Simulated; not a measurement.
```yaml
crystal:
  periodic: [false, false, false]
  atoms:
    - {symbol: Si, position_ang: [0.043745, -0.019593, 0.414276]}
    - {symbol: C, position_ang: [-0.076779, -0.213286, 2.247290]}
    - {symbol: C, position_ang: [0.758442, -1.366418, 2.825458]}
    - {symbol: H, position_ang: [-1.164949, -0.357195, 2.440600]}
    - {symbol: H, position_ang: [0.194343, 0.764100, 2.699926]}
    - {symbol: H, position_ang: [0.600273, -1.437272, 3.920010]}
    - {symbol: H, position_ang: [0.479919, -2.342380, 2.381734]}
    - {symbol: H, position_ang: [1.844409, -1.213895, 2.662836]}
    - {symbol: O, position_ang: [1.627315, 0.136395, -0.244592]}
    - {symbol: C, position_ang: [2.351340, 1.227578, 0.063158]}
    - {symbol: C, position_ang: [3.719856, 1.283319, -0.537730]}
    - {symbol: O, position_ang: [1.876954, 2.101698, 0.786988]}
    - {symbol: H, position_ang: [4.260145, 2.182377, -0.195659]}
    - {symbol: H, position_ang: [3.618460, 1.293972, -1.643049]}
    - {symbol: H, position_ang: [4.273293, 0.363273, -0.261521]}
    - {symbol: O, position_ang: [-0.780895, 1.345333, -0.227048]}
    - {symbol: C, position_ang: [-2.117066, 1.402389, -0.403815]}
    - {symbol: C, position_ang: [-2.622124, 2.640765, -1.061169]}
    - {symbol: O, position_ang: [-2.815801, 0.460397, -0.038247]}
    - {symbol: H, position_ang: [-3.724984, 2.677863, -1.033273]}
    - {symbol: H, position_ang: [-2.273925, 2.631583, -2.116157]}
    - {symbol: H, position_ang: [-2.180175, 3.529156, -0.567433]}
    - {symbol: O, position_ang: [-0.488387, -1.464535, -0.318899]}
    - {symbol: C, position_ang: [-0.904805, -1.651338, -1.591768]}
    - {symbol: C, position_ang: [-1.315168, -3.051457, -1.912085]}
    - {symbol: O, position_ang: [-0.931909, -0.717580, -2.384931]}
    - {symbol: H, position_ang: [-1.619550, -3.138619, -2.969143]}
    - {symbol: H, position_ang: [-2.158553, -3.328206, -1.245399]}
    - {symbol: H, position_ang: [-0.473423, -3.738435, -1.690368]}
basis:
  gaussian: {orbitals: def2-TZVP, initial_orbitals: start.molden}
total_charge: 1
magnetization: {spin_polarized: true, initial_magnetization: 1}
hamiltonian: {xc: pbe0, dispersion: d4}
scf: {omitted_lower_state_checks: [starts]}
output: {orbitals: {seedname: orbitals}}
```

The file start.molden holds the orbitals of an earlier run on this structure, at another level or in another basis.

```sh
$ dft run in.yaml --threads 4 --pin off --events-out ev --progress --plain --max-ram 6963MiB
```

(1) Does this run fit into the memory that it is given?

Results:

(1) No. It has 555 basis functions, and the program plans for 10 GiB where 7 GiB are given.

Run time: the PBE0-D4/def2-TZVP single point behind this (29 atoms in its input) lasted 14 s of wall time on 4 threads of Arm Neoverse V1. The host was shared, so the time is rough. The program was a development build.
